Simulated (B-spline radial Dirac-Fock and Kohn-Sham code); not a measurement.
**Binding energies of Sg³³⁺**

System: Sg³³⁺, [Xe] 4f14 5d5 (predicted ground configuration); nuclear rms radius 5.9666 fm (A = 269).

Level of theory: ΔSCF Dirac-Fock with Breit, self-energy and vacuum polarisation, finite nucleus, configuration average; a B-spline atomic structure program. The model has no electron correlation. Energies are counted from the vacuum level.

All terms are in eV, carry their sign (relaxation lowers the binding energy) and add up to the binding energy; ⟨r⟩ is the mean radius of the orbital in the initial state.

```
  subshell  −ε (Koopmans)  relaxation    Gaunt  retardation      QED  binding energy  ⟨r⟩ (bohr)
    K (1s)       167115.4     -104.53  -886.51        86.39  -429.33        165781.4       0.011
   L1 (2s)        34106.8      -55.66  -118.29         9.90   -78.53         33864.3       0.045
L2 (2p1/2)        33087.7      -62.88  -195.63        15.65   -12.81         32832.1       0.035
L3 (2p3/2)        25110.6      -53.00  -112.48        29.16   -11.48         24962.8       0.048
   M1 (3s)         9831.7      -26.37   -25.62         2.36   -18.15          9763.9       0.117
M2 (3p1/2)         9359.0      -28.37   -41.09         2.59    -3.50          9288.6       0.109
M3 (3p3/2)         7435.8      -23.32   -23.19         6.30    -3.33          7392.2       0.131
M4 (3d3/2)         6713.7      -27.40   -18.04         1.90     1.08          6671.2       0.112
M5 (3d5/2)         6365.1      -25.86   -12.96         2.07     0.29          6328.7       0.118
   N1 (4s)         3467.4       -8.00    -6.94         0.68    -5.12          3448.0       0.251
N2 (4p1/2)         3242.4       -8.34   -10.93         0.68    -0.87          3222.9       0.248
N3 (4p3/2)         2694.2       -6.21    -5.74         1.71    -0.88          2683.1       0.286
N4 (4d3/2)         2344.4       -6.82    -3.85         0.38     0.33          2334.4       0.278
N5 (4d5/2)         2249.7       -6.25    -2.54         0.44     0.12          2241.4       0.289
N6 (4f5/2)         1793.1       -7.45    -0.88        -0.03     0.36          1785.1       0.268
N7 (4f7/2)         1765.9       -7.13    -0.26        -0.01     0.27          1758.8       0.273
   O1 (5s)         1534.6       -1.26    -2.23         0.22    -1.60          1529.7       0.487
O2 (5p1/2)         1429.2       -1.29    -3.32         0.21    -0.25          1424.5       0.494
O3 (5p3/2)         1258.1       -0.90    -1.77         0.56    -0.27          1255.7       0.555
 O4,5 (5d)         1087.3       -0.80    -0.87         0.14     0.07          1085.9       0.589
```

For the deepest level, K (1s), the Breit terms make up -0.483 % of the binding energy, QED -0.259 % and orbital relaxation -0.063 %.

Spin-orbit splittings: 2p 7869.2 eV, 3p 1896.4 eV, 3d 342.5 eV, 4p 539.8 eV, 4d 92.96 eV, 4f 26.30 eV, 5p 168.9 eV.

Going to the tabulated ground configuration of the next ion removes an electron from O4,5 (5d), computed at 1085.9 eV. NIST lists 1073 ± 5 eV as the ionisation energy of this species (theoretical), -12.88 eV from the computed value. Where a p, d or f shell is open in either ion the computed value averages over both j values and all terms, while the table refers to the lowest levels; that difference holds spin-orbit splitting (largest in heavy or highly charged ions), term energies where several electrons share open shells, and correlation, and it can reach 10 % or more.
